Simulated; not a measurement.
`O[SiH2]C[SiH](O)F` + HCl → `O[SiH](F)CCl` + `O[SiH3]`  (substitution at a C–Si bond)

Computed with an electronic-structure code on PBE0-D4/def2-TZVP structures; ΔE is electronic, products minus reactants. CBS: MP2 limit from def2 TZ/QZ plus the TZ coupled-cluster correction, frozen cores. This one scheme is used for every species. Functionals use def2-TZVPP. Each species was taken in one conformer, which may not be the lowest.

| level | ΔE (kJ/mol) |
| --- | --- |
| r2SCAN-D4 | 106.2 |
| B2PLYP | 98.4 |
| PBE0 | 100.8 |
| MP2/def2-TZVPP | 109.2 |
| SCS-MP2/def2-TZVPP | 100.9 |
| CCSD/def2-TZVPP | 105.1 |
| CCSD(T)/def2-TZVPP | 106.3 |
| HF/def2-QZVPP | 86.8 |

Problem. What does CCSD(T)/CBS give? (An estimate is asked.)

Solution. The calculation gave: +104.8 kJ/mol. The listed levels differ from it by 1.4, -6.4, -4.0, 4.4, -3.9, 0.3, 1.5, -18.0 kJ/mol.

Largest T1 diagnostic among the species: 0.011.

In def2-TZVPP, CCSD(T) changes the Hartree–Fock value by +18.9 kJ/mol (the triples alone add +1.2 kJ/mol) and MP2 changes it by +21.8 kJ/mol. From PBE to PBE0 (25 % exact exchange), in def2-TZVPP and without D4, ΔE moves by +4.0 kJ/mol.

CCSD(T)/CBS has its own doubt, a few kJ/mol and more with outer-core shells, so smaller differences from it don't rank the levels.

Wall-clock times of runs on species here (2 to 9 atoms): CCSD(T)/def2-QZVPP single point, 0.95 s on 2 threads; PBE0-D4/def2-TZVP vibrational analysis (3 runs), 1.5 s to 2 min each on 2 to 4 threads. The processor wasn't recorded. The program was a development build.
